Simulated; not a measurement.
Consider the silylene formation by 1,1-elimination: `BN([SiH3])[SiH2]C` → `BN[SiH3]` + `C[SiH]`.

Calculated with an electronic-structure code (gas phase, PBE0-D4/def2-TZVP geometries, no zero-point term in ΔE). CBS: MP2 limit from def2 TZ/QZ plus the TZ coupled-cluster correction, frozen cores. This one scheme is used for every species. DFT in def2-TZVPP. HSE06 is defined as in plane-wave codes. One conformer a species, not always the lowest.

`BN([SiH3])[SiH2]C`:

Z-matrix (Å, degrees):
```
Si
N 1 1.749
H 1 1.487 2 109.5
H 1 1.486 2 110.4 3 118.7
H 1 1.482 2 108.9 3 -120.4
Si 2 1.761 1 119.8 3 -53.0
B 2 1.407 1 122.2 3 126.5
C 6 1.860 2 111.3 1 109.1
H 6 1.490 2 106.2 1 -11.0
H 6 1.485 2 109.1 1 -128.2
H 7 1.203 2 119.2 1 179.6
H 7 1.199 2 120.6 1 -0.5
H 8 1.093 6 110.8 2 -59.2
H 8 1.092 6 110.5 2 60.9
H 8 1.093 6 110.6 2 -179.3
```

`BN[SiH3]`:

```xyz
9

B    -0.617    0.074    1.429
N    -0.180   -0.570    0.267
Si    0.520    0.185   -1.142
H    -0.519    1.266    1.505
H    -1.080   -0.572    2.326
H    -0.280   -1.575    0.242
H     1.888   -0.344   -1.388
H     0.569    1.643   -0.892
H    -0.302   -0.106   -2.347
```

`C[SiH]`:

Cartesian coordinates in Å:
```
C 0.230 -0.030 0.476
Si -1.302 0.363 -0.564
H 0.545 -1.065 0.292
H 0.083 0.113 1.547
H 1.069 0.595 0.144
H -0.625 0.023 -1.894
```

| level | ΔE (kJ/mol) |
| --- | --- |
| HSE06-D4 | 286.6 |
| HF/CBS(def2) | 266.4 |

**Question.** What does CCSD(T)/CBS give? (Estimate.)

**Answer.** Computed: +283.7 kJ/mol. The listed levels differ from it by 2.9, -17.3 kJ/mol.

Largest T1 diagnostic among the species: 0.012.

From r2SCAN to r2SCAN0 (25 % exact exchange), in def2-TZVPP and without D4, ΔE moves by +3.7 kJ/mol. The D4 term adds +22.0 kJ/mol with B3LYP and +12.4 kJ/mol with PBE0; it sums over pairs of atoms, weighted by their polarisabilities, and B3LYP, whose exchange is more repulsive, gets the larger term.

B3LYP here is the variant with VWN-RPA as its local correlation; programs differ in this.

CCSD(T)/CBS has its own doubt, a few kJ/mol and more with outer-core shells, so smaller differences from it don't rank the levels.

Wall-clock times of runs on species here (6 to 15 atoms): PBE0-D4/def2-TZVPP single point (3 runs), 0.9 to 3 s each on 2 to 4 threads, plus one NVIDIA H100 GPU for one of the runs; HSE06-D4/def2-TZVPP single point, 1.1 s on 2 threads; PBE0-D4/def2-TZVP relaxation (3 runs), 9 to 17 s each on 2 to 4 threads, plus one NVIDIA H100 GPU for one of the runs; PBE0-D4/def2-TZVP vibrational analysis (3 runs), 24 to 90 s each on 2 to 4 threads, plus one NVIDIA H100 GPU for one of the runs. They ran on AMD EPYC 7R13 or Arm Neoverse V2 (where recorded). Some hosts and some GPUs were shared, and the program was a development build.
